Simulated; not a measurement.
Reactions of `[CH3][InH2]`.

Gas-phase electronic energies from the program, PBE0-D4/def2-TZVP geometries. CCSD(T)/CBS adds triple-zeta CCSD(T) − MP2 to the extrapolated MP2 energy (def2 sets, frozen cores). This one scheme is used for every species. DFT in def2-TZVPP. Elements past krypton have def2 core potentials. For I, In outer-core shells are correlated without core-valence functions, which leaves a few kJ/mol of doubt a bond. Each species was taken in one conformer, which may not be the lowest.

```
                                                   reaction  CCSD(T)/CBS(def2) (kcal/mol)
                        `[CH3][InH2]` + H₂ → CH₄ + `[InH3]`                          -9.7
                `[CH3][InH2]` + SiH₄ → `[SiH3][InH2]` + CH₄                         -12.7
`[CH3][InH2]` + `C[Si](O)(O)F` → `CO[Si](C)(O)F` + `[InH3]`                             ?
                     `[CH3][InH2]` + HI → `[InH2][I]` + CH₄                         -45.2
```

Problem. Fill in the missing values. (Estimate.)

Solution. The program gave: `[CH3][InH2]` + `C[Si](O)(O)F` → `CO[Si](C)(O)F` + `[InH3]`: +20.3 kcal/mol.

Largest T1 diagnostic: 0.014, for `[InH3]`.

Wall-clock times of runs on species here: PBE0-D4/def2-TZVP vibrational analysis (9 runs), 0.15 s to 1.8 min each. They ran on 2 threads of AMD EPYC 7R13 (where recorded), plus one NVIDIA H100 GPU for one of the runs. Some shared hosts and GPUs; development build.
